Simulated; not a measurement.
C2H7CuSn: where a starting geometry ends

The starting geometry of this gas-phase singlet was optimised with GFN2-xTB.

```yaml
atoms:
  - { symbol: C, position_ang: [-0.2438, -0.5422, -1.8324] }
  - { symbol: C, position_ang: [1.1977, -0.8424, 1.4127] }
  - { symbol: Cu, position_ang: [1.4281, 1.0825, 0.9828] }
  - { symbol: Sn, position_ang: [-0.9057, 0.4065, 0.0956] }
  - { symbol: H, position_ang: [1.8566, -1.4014, 0.7404] }
  - { symbol: H, position_ang: [-1.0104, -0.4701, -2.6085] }
  - { symbol: H, position_ang: [1.6184, -0.8856, 2.4262] }
  - { symbol: H, position_ang: [-0.0163, -1.6014, -1.6927] }
  - { symbol: H, position_ang: [0.6580, -0.0602, -2.2144] }
  - { symbol: H, position_ang: [0.2761, -1.4465, 1.4822] }
  - { symbol: H, position_ang: [1.5909, 2.5043, 0.6491] }
```

Q: Where would you expect an optimisation with B3LYP-D3(BJ)/def2-SVP to take it?

A: A new bond forms, giving a structure with H11 bridging Cu3 and Sn4, given below by its coordinates. Distances that change by over a tenth: Cu3–H11 (1.47 → 1.65 Å). Contacts that close: Sn4–H11 (3.31 → 2.03 Å).

The energy falls by 0.39 eV over 47 steps:

```csv
step,E − E(last) (eV)
1,0.385
6,0.193
11,0.030
16,0.011
21,0.010
27,0.006
32,0.003
37,0.001
42,0.000
47,0.000
```

Final geometry (Å):

```json
{"atom": "C", "x (Å)": "-0.4032", "y (Å)": "-0.1046", "z (Å)": "-2.0342"}
{"atom": "C", "x (Å)": "1.4237", "y (Å)": "-1.1394", "z (Å)": "1.8885"}
{"atom": "Cu", "x (Å)": "1.5614", "y (Å)": "0.4211", "z (Å)": "0.7672"}
{"atom": "Sn", "x (Å)": "-0.6501", "y (Å)": "1.1257", "z (Å)": "-0.1854"}
{"atom": "H", "x (Å)": "2.4700", "y (Å)": "-1.4635", "z (Å)": "2.0425"}
{"atom": "H", "x (Å)": "-1.3783", "y (Å)": "-0.5156", "z (Å)": "-2.3376"}
{"atom": "H", "x (Å)": "0.9736", "y (Å)": "-0.9070", "z (Å)": "2.8661"}
{"atom": "H", "x (Å)": "0.3085", "y (Å)": "-0.9296", "z (Å)": "-1.8857"}
{"atom": "H", "x (Å)": "-0.0231", "y (Å)": "0.5414", "z (Å)": "-2.8432"}
{"atom": "H", "x (Å)": "0.8677", "y (Å)": "-1.9691", "z (Å)": "1.4252"}
{"atom": "H", "x (Å)": "1.2995", "y (Å)": "1.6842", "z (Å)": "-0.2624"}
```

Frequencies at the end are all real (lowest 48 cm⁻¹). Atoms past krypton carry core potentials, without spin–orbit terms. Run with an electronic-structure code, 2.9 min on 2 threads of Arm Neoverse V2 (shared host).
